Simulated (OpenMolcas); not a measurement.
## How basis sets differ on CH2BNS (BH2(NCS))

The species is CH2BNS (6 atoms), meant as a singlet with charge 0. SMILES: `[H]B([H])N=C=S`. The shape is that of a GFN2-xTB optimisation.

Quantity: the HOMO–LUMO gap, in eV. The values are calculated.

| level | kind | program | value (eV) | CPU time |
| --- | --- | --- | --- | --- |
| HF/ANO-RCC-MB (DKH2) | Hartree–Fock | OpenMolcas | 10.92 | 2.2 s |
| HF/STO-3G | Hartree–Fock | OpenMolcas | 11.77 | 2 s |
| HF/3-21G | Hartree–Fock | OpenMolcas | 11.13 | 2.3 s |
| HF/def2-SVP | Hartree–Fock | OpenMolcas | 11.22 | 4.6 s |
| HF/6-311+G** | Hartree–Fock | OpenMolcas | 10.84 | 16 s |

The values span 10.84 to 11.77 eV. A Hartree–Fock LUMO above zero doesn't converge with the basis: it sinks as sets grow more diffuse. Orbital gaps aren't excitation energies. CPU times are rough (shared hosts, several kinds of processor): they show what a rung costs within a factor of a few.

Hardware used for the timed runs behind this: one thread of Arm Neoverse V1 or Arm Neoverse V2. The machines were shared with other jobs.
